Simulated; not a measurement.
Ideal-gas functions of `FB[AsH2]` at 298.15 K and 1 bar, from a frequency run at PBE0-D4/def2-TZVP.

Molar mass 107.76 g/mol, point group C1 (symmetry number 1), electronic degeneracy 1, moments of inertia 12.928, 151.71, 160.614 u Å². Harmonic wavenumbers (cm⁻¹, unscaled): 180, 257, 464, 547, 719, 836, 988, 1097, 1317, 2233, 2249, 2604.

Use S(trans) = R[1.5 ln M + 2.5 ln T − 1.1517]; rotational temperatures θ = 24.2544 K / I; S(rot) = R[ln(√π/σ · √(T³/θAθBθC)) + 1.5]; for each mode x = 1.438777 ν̃/T, S = R[x/(eˣ − 1) − ln(1 − e⁻ˣ)] and H = RT x/(eˣ − 1); 1 cm⁻¹ = 0.0119627 kJ/mol; R = 8.31446 J/(mol·K).

Task: By hand: the entropy, in J/(mol·K).

Result: Translation 167.2. Rotation: θ = 1.8761, 0.1599, 0.151 K, giving 101.2. Vibration, mode by mode: 9.74, 7.04, 3.16, 2.30, 1.19, 0.75, 0.41, 0.26, 0.11, 0.00, 0.00, 0.00, in all 25.0. Electronic 0.0. Sum 293.4 J/(mol·K).

Task: By hand: H − E and G − E in kJ/mol, counted from the electronic energy.

Result: Zero-point energy ½ × 13491 × 0.0119627 = 80.7; thermal vibration 4.6; translation, rotation and pV give 4 RT = 9.9. H − E = 95.2 kJ/mol, and G − E = 95.2 − 298.15 × 293.4/1000 = 7.7 kJ/mol.

Vibration gives 9 % of the entropy. The sum counts one conformer and one mirror image; others add a mixing term.

Wall-clock times of runs on this molecule (6 atoms): PBE0-D4/def2-TZVP relaxation, 14 s; PBE0-D4/def2-TZVP vibrational analysis, 47 s. They ran on 2 threads of Arm Neoverse V2. The hosts were shared, so the times are rough. The program was a development build.
